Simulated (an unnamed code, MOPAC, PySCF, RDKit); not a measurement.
The same groups moved round the core (furan fluoro+boryl). Isolated molecules, 0 K electronic values unless said otherwise. One relaxed conformer stands for each flexible species; it need not be the lowest. Strings in code marks are SMILES.

Quantity: electronic energy of isomers of C4H4BFO relative to `Bc1ccc(F)o1`, in eV. The restricted reference of `Bc1cc(F)co1`, `Bc1ccc(F)o1`, `Bc1coc(F)c1`, `Bc1cocc1F` and `Bc1occc1F` is unstable towards unrestricted orbitals. Semi-empirical values (MOPAC) are differences of heats of formation. Force-field values (RDKit) are differences of steric energies, which aren't made for comparing isomers with other bonds.

Level 1: frozen-core CCSD(T)/cc-pVTZ // B3LYP-D3(BJ)/def2-SVP (unnamed code)
Level 2: HF/STO-3G // B3LYP-D3(BJ)/def2-SVP (PySCF)
Level 3: PM6 // B3LYP-D3(BJ)/def2-SVP (MOPAC)
Level 4: UFF, relaxed from the DFT geometry (RDKit)

```
species        level 1  level 2  level 3  level 4
-------------  -------  -------  -------  -------
`Bc1cocc1F`      0.309      [?]   -0.012    0.045
`Bc1coc(F)c1`    0.186    0.128   -0.015    0.014
`Bc1occc1F`      0.151      [?]      [?]    0.031
`Bc1cc(F)co1`      [?]    0.214      [?]    0.021
`Bc1ccoc1F`      0.096    0.013   -0.073    0.024
```

Problem. Complete the blanks.

Solution. 
- `Bc1cocc1F`, level 2: 0.216
- `Bc1occc1F`, level 2: 0.063
- `Bc1occc1F`, level 3: -0.012
- `Bc1cc(F)co1`, level 1: 0.261
- `Bc1cc(F)co1`, level 3: 0.069
